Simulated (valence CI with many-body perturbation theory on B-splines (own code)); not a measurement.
## Sg³⁺: electric-dipole lines

Level of theory: relativistic CI+MBPT: three valence electrons over a frozen Dirac-Fock core [Rn] 5f14, a basis of 7 s, 7 p, 8 d, 6 f, 4 g, 1 h functions for each j, with the one-electron correlation potential Σ1, the two-electron term Σ2, the three-electron term Σ3, Breit, model QED; selected CI, second order for the rest (own B-spline code, finite nucleus).

No measured levels were compared; by estimate terms of the open shell hold to 2 to 4 % of their energy, and close levels can change places; different configurations can be misplaced against each other by 1,000 to 8,000 cm⁻¹. The list stops below the first excitations out of the core.

Lines 351 to 400 of 600 in falling wavelength, among levels below 170239 cm⁻¹, chosen from the strongest by gf and those to the six lowest levels. Wavelengths and rates use the calculated energies, so an error of 2000 cm⁻¹ moves a line at 116.7 nm by 2.3 % and its rate by three times that or more. Electric multipoles are in the length gauge, E1 and E2 with the static RPA response of the core. Weak lines are less certain than strong ones. Lines between different terms over intervals too small for the method are left out, as are lines whose strength nearly cancels. Where a level lies close to another of its J and parity, the split of strength between their lines is uncertain. The highest levels of a list are the least certain.

Levels are named by their leading jj configuration (3d3/2^4 stands for four electrons in 3d with j = 3/2), which in mixed levels can hold well under half, so a name can repeat and another be missing. Letters in brackets count levels of one name in rising energy.

```
λ vac (nm)                          Upper                          Lower   A (s⁻¹)  log gf  Branch %
     116.7  (6d3/2 6d5/2 7p3/2) J=5/2 [c]     (6d3/2 6d5/2 7s) J=7/2 [b]  1.05e+09    0.11      31.5
     116.6         (6d5/2 7s 7p1/2) J=5/2             (6d3/2^2 7s) J=3/2  3.48e+07   -1.37       2.5
     116.6  (6d3/2 6d5/2 7p3/2) J=3/2 [a]             (6d3/2 7s^2) J=3/2  4.84e+08   -0.40      30.6
     116.6      (6d5/2^2 7p3/2) J=3/2 [a]      (6d3/2 6d5/2^2) J=3/2 [b]  5.21e+08   -0.37      21.4
     116.6  (6d3/2 6d5/2 7p3/2) J=3/2 [b]      (6d3/2 6d5/2^2) J=3/2 [a]  5.76e+08   -0.33      23.8
     116.5         (6d5/2 7s 7p1/2) J=7/2             (6d3/2^2 7s) J=5/2  7.33e+07   -0.92       6.9
     116.4     (6d5/2 7s 7p3/2) J=3/2 [b]                (6d5/2^3) J=3/2  1.27e+09    0.01      17.6
     116.4      (6d5/2^2 7p3/2) J=5/2 [a]      (6d3/2 6d5/2^2) J=5/2 [b]  2.96e+08   -0.44       8.6
     116.3      (6d3/2^2 7p3/2) J=5/2 [b]          (6d3/2^2 6d5/2) J=5/2  4.25e+08   -0.29      15.1
     116.0  (6d3/2 6d5/2 7p1/2) J=3/2 [b]                (6d3/2^3) J=3/2  2.66e+07   -1.67       2.1
     115.9             (6d3/2^2 8s) J=5/2          (6d3/2^2 7p1/2) J=3/2  3.69e+08   -0.35      16.2
     115.8  (6d3/2 6d5/2 7p3/2) J=7/2 [d]     (6d3/2 6d5/2 7s) J=7/2 [b]  1.40e+09    0.35      40.7
     115.8  (6d3/2 6d5/2 7p3/2) J=9/2 [b]     (6d3/2 6d5/2 7s) J=7/2 [b]  3.25e+08   -0.19       8.7
     115.8          (6d5/2^2 7p1/2) J=3/2          (6d3/2^2 6d5/2) J=5/2  8.30e+07   -1.18       5.2
     115.8  (6d3/2 6d5/2 7p3/2) J=5/2 [c]      (6d3/2 6d5/2^2) J=3/2 [a]  2.27e+08   -0.56       6.8
     115.7  (6d3/2 6d5/2 7p3/2) J=5/2 [b]      (6d3/2 6d5/2^2) J=5/2 [a]  1.70e+08   -0.69       5.3
     115.6     (6d3/2 6d5/2 8s) J=5/2 [b]  (6d3/2 6d5/2 7p1/2) J=3/2 [a]  1.50e+08   -0.75       5.1
     115.4     (6d3/2 6d5/2 8s) J=7/2 [b]      (6d3/2 6d5/2 7p1/2) J=9/2  8.51e+08    0.13      33.1
     115.2     (6d3/2 7s 7p3/2) J=3/2 [a]     (6d3/2 6d5/2 7s) J=5/2 [a]  9.72e+08   -0.11      47.6
     115.2      (6d3/2^2 7p3/2) J=3/2 [a]             (6d3/2^2 7s) J=5/2  6.55e+08   -0.28      18.9
     115.1     (6d3/2 6d5/2 8s) J=7/2 [a]  (6d3/2 6d5/2 7p1/2) J=5/2 [b]  3.14e+08   -0.30      13.7
     115.1      (6d3/2 6d5/2 7d3/2) J=9/2      (6d3/2 6d5/2 7p1/2) J=9/2  4.62e+08   -0.04      16.9
     115.0  (6d3/2 6d5/2 7p3/2) J=7/2 [a]     (6d3/2 6d5/2 7s) J=5/2 [a]  9.35e+08    0.17      39.1
     114.9  (6d3/2 6d5/2 7p3/2) J=1/2 [b]      (6d3/2 6d5/2^2) J=3/2 [a]  1.60e+09   -0.20      49.3
     114.9     (6d3/2 6d5/2 8s) J=5/2 [a]  (6d3/2 6d5/2 7p1/2) J=5/2 [b]  2.18e+08   -0.59       9.4
     114.8      (6d5/2^2 7p3/2) J=7/2 [a]      (6d3/2 6d5/2^2) J=5/2 [b]  2.99e+08   -0.33      10.6
     114.6  (6d3/2 6d5/2 7p3/2) J=7/2 [c]     (6d3/2 6d5/2 7s) J=5/2 [b]  3.56e+08   -0.25      12.0
     114.6         (6d3/2 7s 7p3/2) J=5/2     (6d3/2 6d5/2 7s) J=7/2 [a]  5.73e+08   -0.17      46.9
     114.6      (6d3/2^2 7p3/2) J=5/2 [a]             (6d3/2^2 7s) J=5/2  2.67e+08   -0.50      14.3
     114.5      (6d5/2^2 7p3/2) J=7/2 [b]                (6d5/2^3) J=9/2  2.94e+09    0.66      62.7
     114.4  (6d3/2 6d5/2 7p3/2) J=5/2 [a]             (6d3/2 7s^2) J=3/2  3.82e+08   -0.35      12.6
     114.2     (6d5/2 7s 7p3/2) J=7/2 [a]             (6d5/2^2 7s) J=9/2  1.44e+09    0.35      57.0
     114.2  (6d3/2 6d5/2 7p3/2) J=5/2 [a]     (6d3/2 6d5/2 7s) J=5/2 [a]  1.23e+08   -0.84       4.1
     114.0  (6d3/2 6d5/2 7p3/2) J=3/2 [b]      (6d3/2 6d5/2^2) J=5/2 [a]  2.32e+08   -0.74       9.6
     114.0      (6d3/2^2 7p3/2) J=3/2 [b]             (6d3/2^2 7s) J=1/2  7.97e+08   -0.21      24.9
     114.0      (6d3/2^2 7p3/2) J=7/2 [b]          (6d3/2^2 6d5/2) J=5/2  3.44e+07   -1.27       1.5
     113.8             (7s^2 7p3/2) J=3/2      (6d3/2 6d5/2^2) J=5/2 [b]  5.09e+08   -0.40      13.0
     113.7      (6d3/2^2 7p3/2) J=3/2 [b]             (6d3/2 7s^2) J=3/2  2.89e+08   -0.65       9.0
     113.7      (6d5/2^2 7p3/2) J=5/2 [b]             (6d5/2^2 7s) J=7/2  1.53e+08   -0.75       4.8
     113.6     (6d3/2 6d5/2 8s) J=7/2 [a]  (6d3/2 6d5/2 7p1/2) J=7/2 [a]  5.27e+08   -0.09      23.0
     113.6      (6d5/2^2 7p3/2) J=5/2 [b]         (6d5/2^2 7s) J=5/2 [b]  1.46e+09    0.23      46.1
     113.5      (6d3/2^2 7p3/2) J=3/2 [b]     (6d3/2 6d5/2 7s) J=5/2 [a]  5.93e+08   -0.34      18.5
     113.5     (6d3/2 6d5/2 8s) J=5/2 [a]  (6d3/2 6d5/2 7p1/2) J=7/2 [a]  6.08e+08   -0.15      26.2
     113.4  (6d3/2 6d5/2 7p3/2) J=7/2 [c]         (6d3/2 6d5/2 7s) J=9/2  1.54e+09    0.37      51.6
     113.3          (6d5/2^2 7p1/2) J=5/2     (6d3/2 6d5/2 7s) J=5/2 [a]  1.58e+08   -0.74       9.7
     113.3      (6d3/2^2 7d3/2) J=3/2 [b]         (6d3/2 7s 7p1/2) J=1/2  3.21e+08   -0.61      11.8
     113.2      (6d3/2^2 7p3/2) J=7/2 [a]             (6d3/2^2 7s) J=5/2  8.53e+08    0.12      36.9
     113.1          (6d5/2^2 7p3/2) J=9/2             (6d5/2^2 7s) J=9/2  2.15e+09    0.62      66.8
     113.1  (6d3/2 6d5/2 7p3/2) J=5/2 [b]     (6d3/2 6d5/2 7s) J=5/2 [b]  1.35e+08   -0.81       4.2
     113.1     (6d3/2 6d5/2 8s) J=5/2 [a]  (6d3/2 6d5/2 7p1/2) J=5/2 [a]  1.56e+08   -0.75       6.7
```

Cost: the calculation behind this took 2.6 min of wall time on one thread of Arm Neoverse V1. The host was shared, so the time is rough.
